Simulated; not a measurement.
Fm LXXV, configuration [Ar] 3d8.

Method: scalar-relativistic Kohn-Sham, LDA (Slater exchange, VWN5 correlation), spin-polarised, spherical densities, finite nucleus; open shells are filled with parallel spins first (spin-orbit coupling, left out, can overturn this in heavy ions); Fermi nuclear charge, rms radius 5.89 fm (estimated from 0.836 A^(1/3) + 0.57 fm); computed with a radial shooting solver on a logarithmic mesh with Libxc functionals.

Energy parts (Ry):
part                        energy
total                  -57950.3715
kinetic                 72917.4049
electron-nucleus      -137492.5008
Hartree                  7264.4048
exchange-correlation     -639.6804

Orbitals (lengths in bohr, moments of r in powers of bohr; <r^-3> diverges for s and p1/2; r(max) is where P^2 peaks):
orbital  occ.  eigenvalue (Ry)  <r^-3>    r(max)  <1/r>
1s up       1        -10877.61       -  0.006926  143.6
1s down     1        -10877.58       -  0.006926  143.6
2s up       1        -2421.770       -   0.04222  34.03
2s down     1        -2420.916       -   0.04221  34.04
2p up       3        -2026.161   68820   0.03699  27.00
2p down     3        -2025.383   68870   0.03698  27.01
3s up       1        -894.5043       -    0.1186  12.80
3s down     1        -893.4132       -    0.1186  12.79
3p up       3        -784.2799   18560    0.1227  10.86
3p down     3        -783.2452   18530    0.1227  10.85
3d up       5        -707.2514    1922   0.09979  9.968
3d down     3        -705.9943    1920   0.09984  9.963
4s up       0        -453.6174       -    0.2459  6.399
4s down     0        -453.2061       -    0.2460  6.393
4p up       0        -411.1814    7079    0.2595  5.663
4p down     0        -410.8044    7066    0.2597  5.658

The highest occupied level is 3d down at -9605.5 eV. The electron density at the nucleus is 1.35e+07 e/bohr^3 (large components only).

Timing: the calculation behind this needed 0.13 s of wall time on one thread (processor not recorded).
